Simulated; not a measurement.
Consider the isomerisation: `O[SiH](O)CF` → `O[SiH2]OCF`.

Computed with an electronic-structure code on PBE0-D4/def2-TZVP structures; ΔE is electronic, products minus reactants. CBS: MP2 limit from def2 TZ/QZ plus the TZ coupled-cluster correction, frozen cores. One conformer a species, not always the lowest.

| species | CCSD(T)/CBS(def2) energy (Eh) |
| --- | --- |
| `O[SiH](O)CF` | -580.37545 |
| `O[SiH2]OCF` | -580.36100 |

Work out ΔE.

ΔE = (-580.36100) − (-580.37545) = 0.01445 Eh = +9.1 kcal/mol.

Largest T1 diagnostic among the species: 0.012.

In def2-TZVPP, CCSD(T) changes the Hartree–Fock value by +2.9 kcal/mol (the triples alone add +0.1 kcal/mol) and MP2 changes it by +3.5 kcal/mol.

Wall times of runs on species here: CCSD(T)/def2-TZVPP single point (2 runs), 2.2 to 3.5 min each. They ran on 4 threads of Arm Neoverse N1 or Arm Neoverse V1. Shared hosts; development build.
